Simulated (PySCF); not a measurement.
# Dipole moment and polarisability of (H2In-mu-CCH)2

(H2In-mu-CCH)2, C4H6In2.
Geometry (PBE0-D3(BJ)/def2-SVP, Å), atoms numbered from 1 in this order:
```
atom  x, y, z in Å
In1    1.2341   -0.8872   -0.6124
H2     1.5990   -0.4338   -2.2241
H3     1.8113   -2.0647    0.4910
C4     1.1131    1.0861    0.5817
C5     1.8613    1.9519    1.0274
In6   -1.2136    0.8687    0.6283
H7    -1.7949    2.0432   -0.4764
H8    -1.5848    0.4242    2.2416
C9    -1.0933   -1.1071   -0.5588
C10   -1.8399   -1.9618   -1.0287
H11    2.5163    2.7126    1.4197
H12   -2.4931   -2.7149   -1.4382
```

Level: PBE0/def2-SVPD (PySCF), static field, nuclei fixed, core orbitals frozen in the response. The polarisability tensor in these axes (au):

```
x   128.77  10.84   4.33
y    10.84 127.03  14.86
z     4.33  14.86 109.38
```

Diagonalise the tensor; give its mean and Δα, where Δα² is half the sum of the squared differences of the eigenvalues.

Principal values 100.81, 120.17 and 144.19 au; mean 121.73 au = 18.04 Å³ = 20.07 × 10⁻⁴⁰ C²·m²/J; Δα = 37.64 au (31 % of the mean).

What is the dipole moment?

0.05 D at this geometry.

Molar refractivity from α?

Lorentz–Lorenz: R = (4π/3)N_A α = 2.5225 cm³/(mol·Å³) × 18.04 Å³ = 45.5 cm³/mol, in the limit of long wavelengths.

Find the Langevin capture rate constant for NO+ (29.998 u) meeting this molecule (283.855 u), k = 2.342 × 10⁻⁹ cm³/s × √(α in Å³ / reduced mass in u).

The reduced mass is 27.13 u, so k = 1.91 × 10⁻⁹ cm³/s.

Rayleigh depolarisation ratio (linearly polarised light, static tensor)?

ρ = 3Δα²/(45ᾱ² + 4Δα²) = 4250.8/(666775 + 5667.8) = 0.00632.

Along which axes do the principal values lie, and how far do the nuclei extend along each?

Largest value along (0.60, 0.71, 0.38), where the nuclei span 7.91 Å; middle along (0.80, -0.49, -0.35), 4.54 Å; least along (0.07, -0.51, 0.86), 3.17 Å. The response follows the extents in order.

Isolated species at its PBE0-D3(BJ)/def2-SVP geometry (one conformer only). Atoms past krypton carry effective core potentials; spin–orbit coupling is left out.

These values come from a run that also computed excited states and ΔSCF ions. Hardware: an Intel Xeon 6975P-C with one thread, no GPU (shared host). Cost: 2.2 min of wall time (with the writing of density and orbital grids), 0.99 GiB resident at most.
